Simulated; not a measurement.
`C[SiH](S)CF` + NH₃ → `C[SiH](N)S` + `CF`  (ligand exchange at the Si–C bond)

Calculated with an electronic-structure code (gas phase, PBE0-D4/def2-TZVP geometries, no zero-point term in ΔE). CCSD(T)/CBS adds triple-zeta CCSD(T) − MP2 to the extrapolated MP2 energy (def2 sets, frozen cores). This one scheme is used for every species. Each species was taken in one conformer, which may not be the lowest.

`C[SiH](S)CF`:

```xyz
12

C    -1.070    1.185   -0.273
Si    0.047    0.037    0.673
S    -0.978   -1.668    1.472
C     1.441   -0.585   -0.448
F     2.094    0.496   -1.040
H    -1.848    1.593    0.374
H    -1.553    0.664   -1.104
H    -0.486    2.012   -0.686
H     0.629    0.698    1.869
H    -1.504   -2.041    0.292
H     2.177   -1.166    0.117
H     1.052   -1.226   -1.247
```

NH₃:

```xyz
4

N     0.275    0.056   -0.022
H     0.108   -0.919    0.191
H    -0.162    0.600    0.712
H    -0.221    0.263   -0.880
```

`C[SiH](N)S`:

Cartesian coordinates in Å:
```
C 0.308 0.767 -1.244
Si -0.301 -0.016 0.330
N 1.065 -0.474 1.249
S -1.407 -1.829 0.024
H -0.536 1.047 -1.879
H 0.884 1.673 -1.033
H 0.939 0.072 -1.802
H -1.256 0.917 0.999
H 1.930 0.036 1.189
H 0.976 -0.974 2.117
H -2.602 -1.219 0.051
```

`CF`:

Z-matrix (Å, degrees):
```
C
F 1 1.376
H 1 1.092 2 109.1
H 1 1.092 2 109.1 3 -120.0
H 1 1.092 2 109.1 3 120.0
```

```
      species  MP2/def2-QZVPP energy (Eh)
`C[SiH](S)CF`                  -866.84923
          NH₃                   -56.47584
 `C[SiH](N)S`                  -783.77612
         `CF`                  -139.57717
```

Question: Work out ΔE.

Answer: ΔE = (-783.77612) + (-139.57717) − (-866.84923) − (-56.47584) = -0.02822 Eh = -0.77 eV. CCSD(T)/CBS gives -0.73 eV.

Largest T1 diagnostic among the species: 0.011.

From PBE to PBE0 (25 % exact exchange), in def2-TZVPP and without D4, ΔE moves by −0.06 eV. In def2-TZVPP, CCSD(T) changes the Hartree–Fock value by +0.15 eV (the triples alone add +0.02 eV) and MP2 changes it by +0.12 eV.

Wall-clock times of runs on species here (4 to 12 atoms): PBE0-D4/def2-TZVPP single point (4 runs), 0.46 to 3.8 s each on 2 to 4 threads; CCSD(T)/def2-QZVPP single point (2 runs), 10 to 16 s each on 2 threads; PBE0-D4/def2-TZVP relaxation (4 runs), 2.4 to 37 s each on 2 to 4 threads; CCSD(T)/def2-TZVPP single point (4 runs), 1.5 s to 3.9 min each on 2 to 4 threads. They ran on AMD EPYC 7R13 or Arm Neoverse V2 (where recorded). Some hosts were shared, so the times are rough. The program was a development build.
